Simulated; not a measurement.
**A basis-limit estimate, worked out**

The pair of Cl⁻ (SMILES [Cl-], atom 1) and C2H3N (SMILES CC#N, atoms 2–7), both closed shells, in one local arrangement (a lower one may exist), relaxed at PBE0-D4/def2-TZVPD:

| atom | x (Å) | y (Å) | z (Å) |
| --- | --- | --- | --- |
| Cl1 | -0.2773 | -0.3097 | -3.0852 |
| C2 | -0.1826 | -0.2552 | 0.2300 |
| C3 | 0.5146 | 0.6802 | 1.0811 |
| N4 | 1.0672 | 1.4214 | 1.7690 |
| H5 | 0.1808 | -1.2673 | 0.4178 |
| H6 | -1.2530 | -0.2203 | 0.4416 |
| H7 | -0.0497 | -0.0487 | -0.8543 |

Both fragments are computed in the basis of the whole pair.

Program: an electronic-structure code. Basis: def2-TZVPPD and def2-QZVPPD. Cores are frozen in the correlated methods.

Energies in eV:

| quantity | pair | first fragment | second fragment |
| --- | --- | --- | --- |
| Hartree–Fock, triple zeta (X = 3) | -16097.17561 | -12505.39513 | -3591.28431 |
| Hartree–Fock, quadruple zeta (X = 4) | -16097.64645 | -12505.71713 | -3591.43044 |
| MP2 correlation, X = 3 | -19.71560 | -5.58168 | -14.02970 |
| MP2 correlation, X = 4 | -21.13610 | -6.12075 | -14.89351 |
| CCSD(T) correlation, X = 3 | -21.45528 | -6.25588 | -15.10445 |

(1) Work out the interaction energy at the basis limit: extrapolate Hartree–Fock as E(X) = E∞ + A exp(−7.88 √X) and the MP2 correlation as E(X) = E∞ + B X^−2.97 (the exponents that Neese and Valeev fitted for def2-TZVPP and QZVPP, reused here for the diffuse sets), then add CCSD(T) − MP2 in triple zeta.

T1 diagnostic: at most 0.013.

Answers

(1) Each step is linear, so take the differences first (pair − first fragment − second fragment): Hartree–Fock -0.49617 (X = 3) and -0.49888 (X = 4); MP2 correlation -0.10422 and -0.12184; CCSD(T) correlation -0.09495.
Two points give E∞ = E(4) + w [E(4) − E(3)], with w = 1/(exp(7.88 (2 − √3)) − 1) = 0.1377 for Hartree–Fock and w = 1/((4/3)^2.97 − 1) = 0.7407 for the correlation.
Hartree–Fock: -0.49888 + 0.1377 × (-0.00271) = -0.4993 eV.
MP2 correlation: -0.12184 + 0.7407 × (-0.01762) = -0.1349 eV.
CCSD(T) − MP2: -0.09495 − (-0.10422) = 0.0093 eV.
Sum: -0.4993 + (-0.1349) + 0.0093 = -0.6249 eV, or -14.41 kcal/mol. Plain CCSD(T) in triple zeta gives -0.5911 eV, so the larger basis shifts the result by -0.0338 eV.

For scale, one of the runs: CCSD(T)/def2-TZVPPD, 213 basis functions, launched by `dft run in.yaml --threads 4 --pin off --events-out ev --progress --plain --max-ram 9574MiB`. Hardware: 4 CPU threads of an Arm Neoverse V2, shared host. Wall time 19 s; peak host memory 1.9 GiB.
